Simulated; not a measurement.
Values are calculated unless marked as measured or tabulated.
All-electron atom: Si0.25+ in [Ne] 3s2 3p(up 1.5, down 0.25) (fractional occupations, a model configuration). Level of theory: scalar-relativistic Kohn-Sham, BLYP, spin-polarised, spherical densities, finite nucleus; Fermi nuclear charge, rms radius 3.1224 fm (a radial shooting solver on a logarithmic mesh with Libxc functionals).

Normalised radial functions P(r) = r R(r), r in bohr:

r,3s up,3p up
0.005938,0.0432,0.0007
0.006695,0.0481,0.0009
0.00761,0.0539,0.0012
0.008649,0.0603,0.0015
0.00983,0.0674,0.0019
0.01108,0.0745,0.0024
0.0126,0.0828,0.0031
0.01432,0.0917,0.0040
0.01614,0.1006,0.0050
0.01835,0.1105,0.0063
0.02085,0.1209,0.0080
0.02351,0.1309,0.0100
0.02672,0.1415,0.0126
0.03037,0.1519,0.0158
0.03452,0.1616,0.0198
0.03892,0.1696,0.0244
0.04423,0.1765,0.0304
0.05027,0.1810,0.0377
0.05668,0.1822,0.0459
0.06442,0.1796,0.0562
0.07322,0.1718,0.0684
0.08255,0.1591,0.0818
0.09382,0.1387,0.0980
0.1066,0.1107,0.1165
0.1212,0.0746,0.1369
0.1366,0.0334,0.1576
0.1553,-0.0177,0.1807
0.1765,-0.0749,0.2041
0.199,-0.1319,0.2252
0.2262,-0.1932,0.2454
0.2571,-0.2507,0.2615
0.2899,-0.2965,0.2708
0.3294,-0.3316,0.2724
0.3744,-0.3468,0.2632
0.4256,-0.3372,0.2411
0.4798,-0.3025,0.2074
0.5453,-0.2366,0.1567
0.6198,-0.1418,0.0910
0.6988,-0.0302,0.0167
0.7943,0.1070,-0.0737
0.9027,0.2536,-0.1723
1.018,0.3900,-0.2680
1.157,0.5229,-0.3684
1.315,0.6321,-0.4613
1.494,0.7085,-0.5409
1.685,0.7435,-0.5975
1.915,0.7383,-0.6331
2.176,0.6916,-0.6400
2.454,0.6170,-0.6202
2.789,0.5159,-0.5740
3.17,0.4057,-0.5074
3.574,0.3054,-0.4329
4.062,0.2109,-0.3481
4.617,0.1350,-0.2651
5.247,0.0795,-0.1902
5.916,0.0445,-0.1312
6.724,0.0217,-0.0824
7.642,0.0094,-0.0478
8.616,0.0038,-0.0265
9.793,0.0013,-0.0129

3s up: eigenvalue -12.959 eV, 2 radial nodes at r = 0.149, 0.720 bohr, <r> = 2.13 bohr, 90 % of the charge inside 3.24 bohr. 3p up: eigenvalue -6.014 eV, 1 radial node at r = 0.716 bohr, <r> = 2.67 bohr, 90 % of the charge inside 4.21 bohr.

Cost: the calculation behind this took 0.27 s of wall time on one thread (processor not recorded).
